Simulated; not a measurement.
The numbers below are computed, except where a source is named.
Neutral oganesson, configuration [Rn] 5f14 6d10 7s2 7p6 (a chosen configuration; the ground configuration is not known).

Code: a radial shooting solver on a logarithmic mesh with Libxc functionals. Model: non-relativistic Kohn-Sham, LDA (Slater exchange, Perdew-Wang correlation), spin-polarised, spherical densities, point nucleus; relativity is left out, which matters for an element this heavy.

Energy parts (eV):
part                       energy
total                 -1260333.17
kinetic                1260071.33
electron-nucleus      -2982275.21
Hartree                 479225.32
exchange-correlation    -17354.61

Orbitals (lengths in bohr, moments of r in powers of bohr; r(max) is where P^2 peaks):
| orbital | occ. | eigenvalue (eV) | r(max) |
|---|---|---|---|
| 1s | 2 | -168361.1 | 0.008505 |
| 2s | 2 | -30744.12 | 0.04572 |
| 2p | 6 | -29987.30 | 0.03527 |
| 3s | 2 | -8455.792 | 0.1218 |
| 3p | 6 | -8063.773 | 0.1135 |
| 3d | 10 | -7328.200 | 0.08756 |
| 4s | 2 | -2479.800 | 0.2575 |
| 4p | 6 | -2283.340 | 0.2527 |
| 4d | 10 | -1912.574 | 0.2385 |
| 4f | 14 | -1388.384 | 0.1938 |
| 5s | 2 | -657.6092 | 0.4972 |
| 5p | 6 | -568.8841 | 0.5028 |
| 5d | 10 | -405.9513 | 0.5136 |
| 5f | 14 | -192.2520 | 0.5316 |
| 6s | 2 | -132.5103 | 0.9663 |
| 6p | 6 | -99.8590 | 1.012 |
| 6d | 10 | -45.3547 | 1.137 |
| 7s | 2 | -15.0760 | 2.096 |
| 7p | 6 | -7.4538 | 2.388 |

The highest occupied level is 7p at -7.454 eV. The electron density at the nucleus is 1.194e+06 e/bohr^3.

The calculation behind this took 0.28 s of wall time on one thread (processor not recorded).
